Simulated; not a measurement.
The numbers below are computed, except where a source is named.
Valence configurations of neutral actinium (all share [Rn]). Code: a radial shooting solver on a logarithmic mesh with Libxc functionals. Model: Dirac Kohn-Sham, PBE, spin-unpolarised, spherical densities, point nucleus; open shells are shared between the two j in proportion to 2j + 1. Order these by energy: 6d1 7s1 7p1; 5f1 6d1 7s1; 6d2 7s1; 6d1 7s2; 7s2 7p1; 6d0.5 7s2 7p0.5; 7s1.5 7p1.5.

Answer. From the lowest, in eV above it: 6d1 7s2 0.000; 6d0.5 7s2 7p0.5 0.589; 7s2 7p1 1.351; 6d2 7s1 1.750; 6d1 7s1 7p1 2.787; 7s1.5 7p1.5 2.898; 5f1 6d1 7s1 4.313. NIST lists [Rn] 6d1 7s2 as the ground configuration; this level of theory agrees among the configurations tried. The energies are those of spherical spin-averaged densities, not of single terms. No valid solution was reached for [Rn] 5f0.5 6d2 7s0.5; [Rn] 5f0.5 6d0.5 7s2; [Rn] 5f1 7s2.

Timing: 10 timed runs behind this (3 unconverged or failed) lasted 0.3 to 3.1 s of wall time each (median 0.32 s), on one thread (processor not recorded).
